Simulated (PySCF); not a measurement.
Isomers of C6H13N, one GFN2-xTB conformer each. Single-point energies are computed at PBE0/pcSseg-1 (PySCF, gas phase, no added dispersion term), electronic only.

```tsv
SMILES	GFN2-xTB relative energy (kcal/mol)
C[C@@H](N)C1CCC1	19.5
C=NCC(C)(C)C	20.8
NC1CCCCC1	0.0
CCNCC1CC1	27.2
CCN1CCCC1	1.5
CC[C@@H]1CC[C@@H]1N	20.5
C1CCCNCC1	7.7
```

Conformers: `[CH3:1][C@@H:2]([NH2:3])[CH:4]1[CH2:5][CH2:6][CH2:7]1` with C1–C2–N3–H -58° and 61°, C1–C2–C4–C5 69°, C2–C4–C5–C6 129°, C4–C5–C6–C7 -9°, C5–C6–C7–C4 9°, C2–C4–C7–C6 -129°; `[CH2:1]=[N:2][CH2:3][C:4]([CH3:5])([CH3:6])[CH3:7]` with C1–N2–C3–C4 -124°; `[NH2:1][CH:2]1[CH2:3][CH2:4][CH2:5][CH2:6][CH2:7]1` with H–N1–C2–C3 62° and 180°, N1–C2–C3–C4 178°, C2–C3–C4–C5 58°, C3–C4–C5–C6 -58°, C4–C5–C6–C7 58°; `[CH3:1][CH2:2][NH:3][CH2:4][CH:5]1[CH2:6][CH2:7]1` with C1–C2–N3–C4 -177°, C2–N3–C4–C5 178°, N3–C4–C5–C6 -86°; `[CH3:1][CH2:2][N:3]1[CH2:4][CH2:5][CH2:6][CH2:7]1` with C1–C2–N3–C4 -68°, C2–N3–C4–C5 -165°, N3–C4–C5–C6 20°, C4–C5–C6–C7 5°, C5–C6–C7–N3 -29°; `[CH3:1][CH2:2][C@@H:3]1[CH2:4][CH2:5][C@@H:6]1[NH2:7]` with C1–C2–C3–C4 -174°, C5–C6–N7–H 66° and -175°, C2–C3–C4–C5 -132°, C3–C4–C5–C6 10°, C4–C5–C6–N7 105°, C2–C3–C6–C5 130°; `[CH2:1]1[CH2:2][CH2:3][CH2:4][NH:5][CH2:6][CH2:7]1` with C7–C1–C2–C3 90°, C1–C2–C3–C4 -69°, C2–C3–C4–N5 55°, C3–C4–N5–C6 -82°.

Problem. What does PBE0/pcSseg-1 give for the same structures?

Solution. 
| SMILES | PBE0/pcSseg-1 E (Eh) | PBE0/pcSseg-1 (kcal/mol) | GFN2-xTB (kcal/mol) | point group |
| --- | --- | --- | --- | --- |
| NC1CCCCC1 | -290.83770 | 0.0 | 0.0 | – |
| C1CCCNCC1 | -290.81955 | 11.4 | 7.7 | C1 |
| CCN1CCCC1 | -290.81679 | 13.1 | 1.5 | C1 |
| C=NCC(C)(C)C | -290.80208 | 22.4 | 20.8 | C1 |
| C[C@@H](N)C1CCC1 | -290.79885 | 24.4 | 19.5 | C1 |
| CC[C@@H]1CC[C@@H]1N | -290.79864 | 24.5 | 20.5 | C1 |
| CCNCC1CC1 | -290.78859 | 30.8 | 27.2 | C1 |

Both levels put the same isomer lowest; measured from each level's own lowest isomer, the values differ by up to 11.6 kcal/mol (CCN1CCCC1: 1.5 against 13.1). As drawn, the highest has a three-membered ring, which the lowest lacks. Neighbours under 2.5 kcal/mol apart (C1CCCNCC1 and CCN1CCCC1; C=NCC(C)(C)C and C[C@@H](N)C1CCC1; C[C@@H](N)C1CCC1 and CC[C@@H]1CC[C@@H]1N) can change places with a better method, another conformer or zero-point energy.

Problem. Which frontier levels, dipoles and rotational constants go with these structures?

Solution. 
| SMILES | HOMO (eV, PBE0/pcSseg-1) | LUMO (eV) | dipole (D) | A, B, C (MHz) |
| --- | --- | --- | --- | --- |
| NC1CCCCC1 | -6.59 | 1.54 | 1.27 | 4300, 2237, 1628 |
| C1CCCNCC1 | -6.33 | 1.35 | 0.96 | 3304, 2996, 1809 |
| CCN1CCCC1 | -6.10 | 1.44 | 0.51 | 5721, 1790, 1482 |
| C=NCC(C)(C)C | -7.14 | -0.16 | 1.30 | 4243, 1707, 1682 |
| C[C@@H](N)C1CCC1 | -6.67 | 1.43 | 1.25 | 4727, 1856, 1449 |
| CC[C@@H]1CC[C@@H]1N | -6.61 | 1.21 | 1.17 | 4095, 2057, 1584 |
| CCNCC1CC1 | -6.33 | 1.54 | 0.82 | 8843, 1048, 998.5 |

Run times: 7 timed runs behind this (PBE0/pcSseg-1 NMR shielding; inputs of 20 atoms) took 20 to 92 s of wall time each (median 49 s), on one thread of AMD EPYC or Arm Neoverse N1 (where recorded). Some hosts were shared with other jobs, which can slow a run.
